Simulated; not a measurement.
Molecule: HSe (charge 0, doublet). SMILES: [SeH]
Structure (B3LYP-D3(BJ)/def2-TZVP minimum search):
```
Se
H 1 1.4749
```
Charge 0, spin multiplicity 2.

Wanted: atomisation energy, in kcal/mol. Conventions: non-relativistic; no spin-orbit coupling; atomisation electronic, to ground-state atoms; open shells spin-unrestricted. Ab initio and DFT rows: single points at B3LYP-D3(BJ) geometries.

| species | coefficient | E at HF/3-21G, Eh | E at wB97M-V/def2-TZVPD, Eh |
|---|---|---|---|
| [SeH] (HSe) | -1 | -2389.04360 | -2401.97706 |
| H atom | +1 | -0.49620 | -0.49411 |
| Se atom | +1 | -2388.48153 | -2401.35853 |

 1 Eh = 627.5095 kcal/mol.

Q: Work the quantity out at each level.

A: 
- HF/3-21G: the sum of coefficient times E is 0.06587 Eh, or 41.33 kcal/mol. Result: 41.3 kcal/mol.
- wB97M-V/def2-TZVPD: the sum of coefficient times E is 0.12442 Eh, or 78.07 kcal/mol. Result: 78.1 kcal/mol.
